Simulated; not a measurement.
## Cost against result

Saddle point of C3H11BS, singlet (C₃H₉B ([CH3][B]([CH3])[CH3]) + H₂S → C₂H₇BS ([CH3][B]([CH3])[SH]) + CH₄; bonds formed: B1–S6, C2–H5; bonds broken: B1–C2, H5–S6), PBE0-D4/def2-TZVP structure:

```xyz
16
angstrom
B -0.0588 -0.1994 -0.0459
C -0.0832 1.5527 0.0509
C -1.4719 -0.7587 0.4152
C 1.2897 -0.7405 0.5879
H -0.0719 0.7159 -1.1253
S -0.0247 -0.5546 -2.1177
H -0.9606 2.0885 -0.3208
H -0.1422 1.5545 1.1421
H 0.8275 2.0861 -0.2317
H -1.6466 -0.5133 1.4691
H -1.5114 -1.8478 0.3247
H -2.3158 -0.3518 -0.1512
H 2.1906 -0.2770 0.1735
H 1.3016 -0.5515 1.6680
H 1.3808 -1.8215 0.4485
H 1.2970 -0.3816 -2.2873
```

Barriers are electronic and count from the start structure reached by relaxing down the imaginary mode.

Computed with an electronic-structure code (basis: as named in each row); correlated methods freeze the cores. B3LYP uses VWN-RPA correlation. Extrapolation: Hartree–Fock as exp(−7.88 √X), correlation as X^−2.97.

Times are rough, for one single point on 8 threads of a shared host (Arm Neoverse V2).

The estimate by CCSD(T) at an estimated basis limit (MP2 extrapolated from triple and quadruple zeta, plus CCSD(T) − MP2 in triple zeta) is 1.017 eV.

| method | basis | time (s) | barrier (eV) | method less estimate |
| --- | --- | --- | --- | --- |
| HF | STO-3G | under 1 | 2.531 | 1.513 |
| PBE-D4 | STO-3G | under 1 | 0.886 | -0.131 |
| SPW92 | def2-SVP | under 1 | 0.281 | -0.736 |
| B3LYP-D4 | 6-31G | under 1 | 1.092 | 0.074 |
| PBE-D4 | def2-SVP | under 1 | 0.608 | -0.409 |
| PBE0-D4 | def2-SVP | under 1 | 0.780 | -0.237 |
| SPW92 | def2-TZVPP | 1 | 0.366 | -0.651 |
| PBE-D4 | def2-TZVPP | 2 | 0.667 | -0.351 |
| BLYP-D4 | def2-TZVPP | 2 | 0.983 | -0.034 |
| B3LYP-D4 | def2-TZVPP | 2 | 1.084 | 0.067 |
| BHLYP-D4 | def2-TZVPP | 2 | 1.296 | 0.279 |
| PBE0-D4 | def2-TZVPP | 2 | 0.815 | -0.202 |
| CAM-B3LYP-D4 | def2-TZVPP | 2 | 1.141 | 0.124 |
| wB97M-V | def2-SVP | 3 | 1.005 | -0.013 |
| r2SCAN-D4 | def2-TZVPP | 3 | 0.811 | -0.206 |
| r2SCAN0-D4 | def2-TZVPP | 4 | 0.909 | -0.108 |
| PBE-QIDH | def2-TZVPP | 4 | 0.901 | -0.116 |
| B2PLYP | def2-TZVPP | 5 | 1.080 | 0.063 |
| RPA on PBE | def2-TZVPP | 5 | 1.073 | 0.055 |
| CCSD(T) | def2-SVP | 6 | 1.109 | 0.092 |
| wB97X-V | def2-TZVPP | 6 | 1.072 | 0.055 |
| wB97M-V | def2-TZVPP | 6 | 1.058 | 0.041 |
| B97M-V | def2-TZVPP | 7 | 1.007 | -0.011 |
| MP2 | def2-QZVPP | 22 | 0.853 | -0.164 |
| CCSD(T) | def2-TZVPP | 210 | 1.055 | 0.038 |

All methods are single points on the PBE0-D4 structures.

No T1 diagnostic of these runs exceeds 0.011.

Labels in which every atom is bracketed show which atoms are joined, not bond orders.
